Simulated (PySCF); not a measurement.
PySCF job for C3H6O, SMILES C=C(C)O, PBE/def2-TZVP. Coordinates come from a PBE0-D3(BJ)/def2-SVP optimisation. The values are those of a single conformer.

```python
import numpy as np
from pyscf import gto, scf, dft, lo
from pyscf.data import radii
from pyscf.prop.polarizability import rks as pol

mol = gto.M(
    atom='''
    C     1.02425693   -0.99385307    0.00000000
    C     0.04076597   -0.08297894    0.00000000
    C     0.24552568    1.39428916    0.00000000
    O    -1.27689138   -0.39213511   -0.00000000
    H     0.81053813   -2.06677750    0.00000000
    H     2.06866806   -0.68343940   -0.00000000
    H    -0.23387294    1.84151008   -0.88513515
    H     1.31152272    1.65112696   -0.00000000
    H    -0.23387295    1.84151008    0.88513515
    H    -1.37114340   -1.35159228    0.00000000
    ''',
    basis='def2-TZVP',
    charge=0,
    spin=0,
    symmetry=True,
    max_memory=1600,
    verbose=4,
)
mf = dft.RKS(mol, xc='pbe').density_fit(auxbasis='def2-universal-jkfit')
mf.grids.level = 3
mf.conv_tol = 1e-10
mf.max_cycle = 100
mf.kernel()
mf.analyze()

# [left out here: the lines that compute and print the populations, bond orders and multipoles]
```

Program output:

```
PySCF version 2.14.0

[INPUT] verbose = 4
[INPUT] num. atoms = 10
[INPUT] num. electrons = 32
[INPUT] charge = 0
[INPUT] spin (= nelec alpha-beta = 2S) = 0
[INPUT] symmetry True subgroup None
[INPUT] Mole.unit = angstrom
[INPUT] Symbol           X                Y                Z      unit          X                Y                Z       unit  Magmom
[INPUT]  1 C      1.024256930000  -0.993853070000   0.000000000000 AA    1.935565078888  -1.878110110358   0.000000000000 Bohr   0.0
[INPUT]  2 C      0.040765970000  -0.082978940000   0.000000000000 AA    0.077036518502  -0.156807470707   0.000000000000 Bohr   0.0
[INPUT]  3 C      0.245525680000   1.394289160000   0.000000000000 AA    0.463976291748   2.634824650850   0.000000000000 Bohr   0.0
[INPUT]  4 O     -1.276891380000  -0.392135110000   0.000000000000 AA   -2.412974999018  -0.741027961726   0.000000000000 Bohr   0.0
[INPUT]  5 H      0.810538130000  -2.066777500000   0.000000000000 AA    1.531695079217  -3.905643435413   0.000000000000 Bohr   0.0
[INPUT]  6 H      2.068668060000  -0.683439400000   0.000000000000 AA    3.909216076035  -1.291513288737   0.000000000000 Bohr   0.0
[INPUT]  7 H     -0.233872940000   1.841510080000  -0.885135150000 AA   -0.441955804547   3.479949706826  -1.672663016726 Bohr   0.0
[INPUT]  8 H      1.311522720000   1.651126960000   0.000000000000 AA    2.478418746945   3.120177751286   0.000000000000 Bohr   0.0
[INPUT]  9 H     -0.233872950000   1.841510080000   0.885135150000 AA   -0.441955823444   3.479949706826   1.672663016726 Bohr   0.0
[INPUT] 10 H     -1.371143400000  -1.351592280000   0.000000000000 AA   -2.591085503505  -2.554139241276   0.000000000000 Bohr   0.0

nuclear repulsion = 120.603413202434
point group symmetry = Cs
symmetry origin: [ 3.54323651e-09 -2.36215768e-09  0.00000000e+00]
symmetry axis x: [ 1.00000000e+00  1.87477856e-09 -3.30411837e-10]
symmetry axis y: [ 1.87477856e-09 -1.00000000e+00  9.38787074e-17]
[...]
MO #94 (A' #66), energy= 2.32354973743271 occ= 0
MO #95 (A' #67), energy= 2.39348066218917 occ= 0
MO #96 (A" #29), energy= 2.43230271108157 occ= 0
MO #97 (A' #68), energy= 2.43387840659483 occ= 0
MO #98 (A' #69), energy= 2.49499894310974 occ= 0
MO #99 (A' #70), energy= 2.53888588402057 occ= 0
MO #100 (A" #30), energy= 2.57966376272389 occ= 0
MO #101 (A" #31), energy= 2.60301630390736 occ= 0
MO #102 (A' #71), energy= 2.60383153495668 occ= 0
MO #103 (A' #72), energy= 2.65156564501358 occ= 0
MO #104 (A' #73), energy= 2.7261456814174 occ= 0
MO #105 (A' #74), energy= 2.75720587411152 occ= 0
MO #106 (A" #32), energy= 2.81771341347529 occ= 0
MO #107 (A' #75), energy= 2.84048220868986 occ= 0
MO #108 (A' #76), energy= 2.87088541666152 occ= 0
MO #109 (A" #33), energy= 2.88563909124845 occ= 0
MO #110 (A" #34), energy= 2.950507115653 occ= 0
MO #111 (A' #77), energy= 2.9847511105722 occ= 0
MO #112 (A" #35), energy= 3.00530264122524 occ= 0
MO #113 (A" #36), energy= 3.07232666241842 occ= 0
MO #114 (A' #78), energy= 3.07702798942714 occ= 0
MO #115 (A' #79), energy= 3.11262268130658 occ= 0
MO #116 (A" #37), energy= 3.12387939655708 occ= 0
MO #117 (A' #80), energy= 3.13880660418132 occ= 0
MO #118 (A' #81), energy= 3.17925839420502 occ= 0
MO #119 (A" #38), energy= 3.1930941934321 occ= 0
MO #120 (A" #39), energy= 3.23122897935012 occ= 0
MO #121 (A' #82), energy= 3.24109126905871 occ= 0
MO #122 (A' #83), energy= 3.2806199924762 occ= 0
MO #123 (A' #84), energy= 3.3122392104983 occ= 0
MO #124 (A" #40), energy= 3.37273197508752 occ= 0
MO #125 (A' #85), energy= 3.47404618072092 occ= 0
MO #126 (A" #41), energy= 3.56569907358163 occ= 0
MO #127 (A' #86), energy= 3.5927274125093 occ= 0
MO #128 (A' #87), energy= 3.67654221685794 occ= 0
MO #129 (A" #42), energy= 3.70737888029824 occ= 0
MO #130 (A' #88), energy= 3.76006901740948 occ= 0
MO #131 (A' #89), energy= 3.82329151674778 occ= 0
MO #132 (A' #90), energy= 3.84193707582077 occ= 0
MO #133 (A" #43), energy= 3.90286964085798 occ= 0
MO #134 (A' #91), energy= 4.04749858931882 occ= 0
MO #135 (A' #92), energy= 4.19597968956525 occ= 0
MO #136 (A" #44), energy= 4.25063379778812 occ= 0
MO #137 (A' #93), energy= 4.29271428157342 occ= 0
MO #138 (A' #94), energy= 4.34026084828536 occ= 0
MO #139 (A" #45), energy= 4.34062653562226 occ= 0
MO #140 (A' #95), energy= 4.43915488246673 occ= 0
MO #141 (A' #96), energy= 4.48797188118106 occ= 0
MO #142 (A' #97), energy= 4.61693101416787 occ= 0
MO #143 (A' #98), energy= 4.77468946889719 occ= 0
MO #144 (A' #99), energy= 4.83400282149631 occ= 0
MO #145 (A" #46), energy= 5.14493576365687 occ= 0
MO #146 (A' #100), energy= 5.3269605820578 occ= 0
MO #147 (A" #47), energy= 5.3630488642857 occ= 0
MO #148 (A" #48), energy= 5.66458929160035 occ= 0
MO #149 (A' #101), energy= 5.76472450399071 occ= 0
MO #150 (A' #102), energy= 6.09177867240905 occ= 0
MO #151 (A' #103), energy= 6.18324202476296 occ= 0
MO #152 (A" #49), energy= 6.27909234000895 occ= 0
MO #153 (A" #50), energy= 6.58235172341419 occ= 0
MO #154 (A' #104), energy= 6.64143953284892 occ= 0
MO #155 (A' #105), energy= 6.82099623794806 occ= 0
MO #156 (A' #106), energy= 7.10057876581874 occ= 0
MO #157 (A' #107), energy= 21.9692580558976 occ= 0
MO #158 (A' #108), energy= 22.0821214002893 occ= 0
MO #159 (A' #109), energy= 22.6813516702552 occ= 0
MO #160 (A' #110), energy= 43.4411335872629 occ= 0
 ** Mulliken pop on meta-lowdin orthogonal AOs  **
 ** Mulliken pop  **
pop of  0 C 1s            1.99985
pop of  0 C 2s            1.01997
pop of  0 C 3s            0.00347
pop of  0 C 4s            0.00051
pop of  0 C 5s            0.00006
pop of  0 C 2px           1.09009
pop of  0 C 2py           1.07497
pop of  0 C 2pz           1.18319
pop of  0 C 3px           0.00409
pop of  0 C 3py           0.00409
pop of  0 C 3pz           0.00895
pop of  0 C 4px           0.00071
pop of  0 C 4py           0.00081
pop of  0 C 4pz           0.00088
pop of  0 C 3dxy          0.00200
pop of  0 C 3dyz          0.00030
pop of  0 C 3dz^2         0.00215
pop of  0 C 3dxz          0.00023
pop of  0 C 3dx2-y2       0.00065
pop of  0 C 4dxy          0.00003
pop of  0 C 4dyz          0.00009
pop of  0 C 4dz^2         0.00007
pop of  0 C 4dxz          0.00014
pop of  0 C 4dx2-y2       0.00057
pop of  0 C 4f-3          0.00064
pop of  0 C 4f-2          0.00002
pop of  0 C 4f-1          0.00045
pop of  0 C 4f+0          0.00034
pop of  0 C 4f+1          0.00049
pop of  0 C 4f+2          0.00003
pop of  0 C 4f+3          0.00045
pop of  1 C 1s            1.99986
pop of  1 C 2s            0.92326
pop of  1 C 3s            0.00502
pop of  1 C 4s            0.00052
pop of  1 C 5s            0.00015
pop of  1 C 2px           0.82748
pop of  1 C 2py           1.01540
pop of  1 C 2pz           0.96917
pop of  1 C 3px           0.00865
pop of  1 C 3py           0.00389
pop of  1 C 3pz           0.00173
pop of  1 C 4px           0.00074
pop of  1 C 4py           0.00053
pop of  1 C 4pz           0.00025
pop of  1 C 3dxy          0.00168
pop of  1 C 3dyz          0.00083
pop of  1 C 3dz^2         0.00185
pop of  1 C 3dxz          0.00398
pop of  1 C 3dx2-y2       0.00138
pop of  1 C 4dxy          0.00038
pop of  1 C 4dyz          0.00011
pop of  1 C 4dz^2         0.00012
pop of  1 C 4dxz          0.00002
pop of  1 C 4dx2-y2       0.00078
pop of  1 C 4f-3          0.00063
pop of  1 C 4f-2          0.00005
pop of  1 C 4f-1          0.00059
pop of  1 C 4f+0          0.00045
pop of  1 C 4f+1          0.00068
pop of  1 C 4f+2          0.00001
pop of  1 C 4f+3          0.00036
pop of  2 C 1s            1.99985
pop of  2 C 2s            1.02843
pop of  2 C 3s            0.00266
pop of  2 C 4s            0.00102
pop of  2 C 5s            0.00004
pop of  2 C 2px           1.13653
pop of  2 C 2py           1.03360
pop of  2 C 2pz           1.13703
pop of  2 C 3px           0.00384
pop of  2 C 3py           0.00349
pop of  2 C 3pz           0.00229
pop of  2 C 4px           0.00020
pop of  2 C 4py           0.00069
pop of  2 C 4pz           0.00011
pop of  2 C 3dxy          0.00044
pop of  2 C 3dyz          0.00053
pop of  2 C 3dz^2         0.00097
pop of  2 C 3dxz          0.00101
pop of  2 C 3dx2-y2       0.00151
pop of  2 C 4dxy          0.00049
pop of  2 C 4dyz          0.00015
pop of  2 C 4dz^2         0.00010
pop of  2 C 4dxz          0.00016
pop of  2 C 4dx2-y2       0.00015
pop of  2 C 4f-3          0.00049
pop of  2 C 4f-2          0.00014
pop of  2 C 4f-1          0.00055
pop of  2 C 4f+0          0.00002
pop of  2 C 4f+1          0.00076
pop of  2 C 4f+2          0.00003
pop of  2 C 4f+3          0.00032
pop of  3 O 1s            1.99993
pop of  3 O 2s            1.61566
pop of  3 O 3s            0.00526
pop of  3 O 4s            0.00072
pop of  3 O 5s            0.00004
pop of  3 O 2px           1.48223
pop of  3 O 2py           1.47550
pop of  3 O 2pz           1.83905
pop of  3 O 3px           0.00485
pop of  3 O 3py           0.00550
pop of  3 O 3pz           0.00411
pop of  3 O 4px           0.00007
pop of  3 O 4py           0.00031
pop of  3 O 4pz           0.00017
pop of  3 O 3dxy          0.00147
pop of  3 O 3dyz          0.00076
pop of  3 O 3dz^2         0.00330
pop of  3 O 3dxz          0.00155
pop of  3 O 3dx2-y2       0.00459
pop of  3 O 4dxy          0.00011
pop of  3 O 4dyz          0.00005
pop of  3 O 4dz^2         0.00033
pop of  3 O 4dxz          0.00005
pop of  3 O 4dx2-y2       0.00017
pop of  3 O 4f-3          0.00033
pop of  3 O 4f-2          0.00004
pop of  3 O 4f-1          0.00028
pop of  3 O 4f+0          0.00015
pop of  3 O 4f+1          0.00017
pop of  3 O 4f+2          0.00000
pop of  3 O 4f+3          0.00015
pop of  4 H 1s            0.88201
pop of  4 H 2s            0.00403
pop of  4 H 3s            0.00226
pop of  4 H 2px           0.00004
pop of  4 H 2py           0.00067
pop of  4 H 2pz           0.00039
pop of  5 H 1s            0.86437
pop of  5 H 2s            0.00422
pop of  5 H 3s            0.00250
pop of  5 H 2px           0.00061
pop of  5 H 2py           0.00008
pop of  5 H 2pz           0.00042
pop of  6 H 1s            0.86051
pop of  6 H 2s            0.00435
pop of  6 H 3s            0.00261
pop of  6 H 2px           0.00015
pop of  6 H 2py           0.00017
pop of  6 H 2pz           0.00039
pop of  7 H 1s            0.86491
pop of  7 H 2s            0.00366
pop of  7 H 3s            0.00241
pop of  7 H 2px           0.00057
pop of  7 H 2py           0.00008
pop of  7 H 2pz           0.00004
pop of  8 H 1s            0.86051
pop of  8 H 2s            0.00435
pop of  8 H 3s            0.00261
pop of  8 H 2px           0.00015
pop of  8 H 2py           0.00017
pop of  8 H 2pz           0.00039
pop of  9 H 1s            0.63769
pop of  9 H 2s            0.00767
pop of  9 H 3s            0.00640
pop of  9 H 2px           0.00087
pop of  9 H 2py           0.00076
pop of  9 H 2pz           0.00165
 [note: PySCF takes these on meta-Lowdin orbitals]
 ** Mulliken atomic charges  **
charge of    0C =     -0.40031
charge of    1C =      0.22946
charge of    2C =     -0.35757
charge of    3O =     -0.44689
charge of    4H =      0.11060
charge of    5H =      0.12780
charge of    6H =      0.13182
charge of    7H =      0.12832
charge of    8H =      0.13182
charge of    9H =      0.34496
Dipole moment(X, Y, Z, Debye):  0.02625, -0.47384,  0.00000
Mulliken charges [-0.3652  0.1768 -0.3454 -0.3505  0.0971  0.1112  0.1266  0.1211  0.1266
  0.3016] spin [0. 0. 0. 0. 0. 0. 0. 0. 0. 0.]
lowdin charges [-0.2787 -0.3968 -0.2688  0.1071  0.1186  0.1277  0.1354  0.1341  0.1354
  0.186 ] spin [0. 0. 0. 0. 0. 0. 0. 0. 0. 0.]
meta_lowdin charges [-0.4003  0.2295 -0.3576 -0.4469  0.1106  0.1278  0.1318  0.1283  0.1318
  0.345 ] spin [0. 0. 0. 0. 0. 0. 0. 0. 0. 0.]
IAO charges [-0.4533  0.2261 -0.4424 -0.4695  0.1381  0.1561  0.1616  0.1567  0.1616
  0.3651] spin [0. 0. 0. 0. 0. 0. 0. 0. 0. 0.]
bond order C1-C2: Mayer 1.820, Wiberg (Lowdin) 2.049
bond order C1-C3: Mayer 0.032, Wiberg (Lowdin) 0.222
bond order C2-C3: Mayer 1.005, Wiberg (Lowdin) 1.269
bond order C1-O4: Mayer 0.059, Wiberg (Lowdin) 0.228
bond order C2-O4: Mayer 1.176, Wiberg (Lowdin) 1.699
bond order C3-O4: Mayer -0.015, Wiberg (Lowdin) 0.135
bond order C1-H5: Mayer 0.958, Wiberg (Lowdin) 0.887
bond order C2-H5: Mayer 0.005, Wiberg (Lowdin) 0.121
bond order C1-H6: Mayer 0.943, Wiberg (Lowdin) 0.885
bond order C2-H6: Mayer 0.028, Wiberg (Lowdin) 0.122
bond order C3-H7: Mayer 0.950, Wiberg (Lowdin) 0.884
bond order C3-H8: Mayer 0.976, Wiberg (Lowdin) 0.891
bond order C3-H9: Mayer 0.950, Wiberg (Lowdin) 0.884
bond order C2-H10: Mayer 0.010, Wiberg (Lowdin) 0.110
bond order O4-H10: Mayer 0.886, Wiberg (Lowdin) 0.986
dipole / D [ 0.0263 -0.4738  0.    ] traceless quadrupole (Buckingham) / D A [[-1.359   4.1232 -0.    ]
 [ 4.1232  4.994   0.    ]
 [-0.      0.     -3.635 ]]
ESP charges [-0.9134  0.6226 -0.6481 -0.5587  0.2477  0.2787  0.1907  0.1789  0.1907
  0.4107]
Isotropic polarizability 43.2250581228
Polarizability anisotropy 18.1795168851
 [note: both in bohr^3. PySCF takes this anisotropy from the diagonal elements only; the tensor has xy = -5.64 in this frame, so the full, rotation-invariant anisotropy is larger]
```

The calculation finished and met its thresholds.

Cost: very roughly 18 core-seconds.
